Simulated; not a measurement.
Species: In3+. Configuration: [Kr] 4d10 (the NIST ground configuration).

Method: scalar-relativistic Kohn-Sham, r2SCAN, spin-polarised, spherical densities, finite nucleus; meta-GGA in the generalised Kohn-Sham scheme; Fermi nuclear charge, rms radius 4.6156 fm; computed with a radial shooting solver on a logarithmic mesh with Libxc functionals.

Energy parts (eV):
part                       energy
total                 -160013.368
kinetic                166784.771
electron-nucleus      -385535.413
Hartree                 63074.084
exchange-correlation    -4336.810

Orbitals (lengths in bohr, moments of r in powers of bohr):
\begin{tabular}{lrrr}
orbital & occ. & eigenvalue (eV) & <1/r> \\ \hline
1s & 2 & -27835.79 & 51.85 \\
2s & 2 & -4207.930 & 11.83 \\
2p & 6 & -3776.919 & 11.38 \\
3s & 2 & -828.5215 & 4.195 \\
3p & 6 & -686.3041 & 3.989 \\
3d & 10 & -465.9761 & 3.753 \\
4s & 2 & -152.4214 & 1.623 \\
4p & 6 & -109.9268 & 1.470 \\
4d & 10 & -48.3315 & 1.159 \\
\end{tabular}

The highest occupied level is 4d at -48.332 eV. The density falls to 0.001 e/bohr^3 at r = 2.96 bohr.

Run time: the run behind this took 0.2 s on one thread (processor not recorded).
